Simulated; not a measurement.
H₃Ge (SMILES [GeH3]), doublet, geometry from GFN2-xTB; HF/6-31G.

A correct input:

The program was given this input:
Input:
```yaml
crystal:
  periodic: [false, false, false]
  atoms:
    - {symbol: Ge, position_ang: [0.00179994, -0.00070314, 0.05733512]}
    - {symbol: H, position_ang: [-0.82452945, -1.12293622, -0.60015589]}
    - {symbol: H, position_ang: [-0.59484420, 1.27006913, -0.57801941]}
    - {symbol: H, position_ang: [1.36177550, -0.12463243, -0.65654847]}
basis:
  gaussian:
    orbitals: 6-31G
hamiltonian:
  xc: hf
magnetization: {spin_polarized: true, initial_magnetization: 1}
```

It converges to -2076.70477 Eh.

Edit:
```diff
 crystal:
-  periodic: [false, false, false]
   atoms:
```

**Question.** What happens when this is run?

**Answer.** periodic was left out. The program stops before any SCF cycle: `Error: YAML parse error: error: line 2 column 3: crystal: missing field 'lattice' (a structure is typed as 'lattice' and 'atoms', a molecule's as 'atoms' in Å alone, or read from a run's directory, 'checkpoint')`.

Edit:
```diff
 magnetization: {spin_polarized: true, initial_magnetization: 1}
+scf:
+  occupations: {method: fixed}
```

**Question.** What does the program do after this edit?

**Answer.** A plane-wave key was typed in a Gaussian-basis run. The program stops before any SCF cycle: `Error: invalid value for 'basis.gaussian': such a run doesn't read scf.occupations; remove what it names`.

Edit:
Input:
```diff
   atoms:
-    - {symbol: Ge, position_ang: [0.00179994, -0.00070314, 0.05733512]}
-    - {symbol: H, position_ang: [-0.82452945, -1.12293622, -0.60015589]}
-    - {symbol: H, position_ang: [-0.59484420, 1.27006913, -0.57801941]}
-    - {symbol: H, position_ang: [1.36177550, -0.12463243, -0.65654847]}
+    - {symbol: Ge, position_ang: [0.00340139, -0.00132874, 0.10834767]}
+    - {symbol: H, position_ang: [-1.55813484, -2.12204191, -1.13413026]}
+    - {symbol: H, position_ang: [-1.12409262, 2.40008282, -1.09229838]}
+    - {symbol: H, position_ang: [2.57338274, -0.23552116, -1.24069680]}
 basis:
```

**Question.** Predict the outcome of the edited job.

**Answer.** Coordinates in bohr were typed under position_ang. The run ends without an error, but with the wrong result: -2076.49409 Eh against -2076.70477 Eh for the correct input (132.2 kcal/mol). Signs: <S^2> 2.44 in place of 0.75.

Edit:
```diff
   atoms:
-    - {symbol: Ge, position_ang: [0.00179994, -0.00070314, 0.05733512]}
+    - {symbol: Ge, position: [0.00179994, -0.00070314, 0.05733512]}
```

**Question.** Predict the outcome of the edited job.

**Answer.** position was typed without its unit. The program stops before any SCF cycle: `Error: invalid value for 'crystal.atoms': an atom of a molecule in open space has symbol and position_ang alone`.
